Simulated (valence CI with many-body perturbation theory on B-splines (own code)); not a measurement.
# Which ion has this spectrum?

A relativistic CI+MBPT calculation for an atom or ion with 71 electrons gives these levels (eV):

```
   J  Parity       E     g
 3/2    even   0.000  0.72
 5/2    even  14.545  1.06
 3/2    even  15.959  1.18
 7/2    even  17.166  1.05
 9/2    even  17.279  1.04
 1/2    even  17.297  1.83
 5/2    even  22.836  1.25
 7/2    even  31.405  1.12
 9/2    even  32.649  1.14
 3/2    even  33.649  1.12
 1/2    even  34.363  1.50
 5/2    even  34.659  1.30
11/2    even  35.063  1.09
 5/2    even  36.850  1.09
```

The energies are calculated, and their last digits are not significant.

Which is it?
A. Cm25+
B. Fm29+
C. Cf27+
D. Es28+

C. Cf27+, ground level (5d3/2^3) J=3/2.

Time and hardware: the calculation behind this took 74 s (wall time) on one thread of Intel Xeon at 2.3 GHz. The host was shared with other jobs.
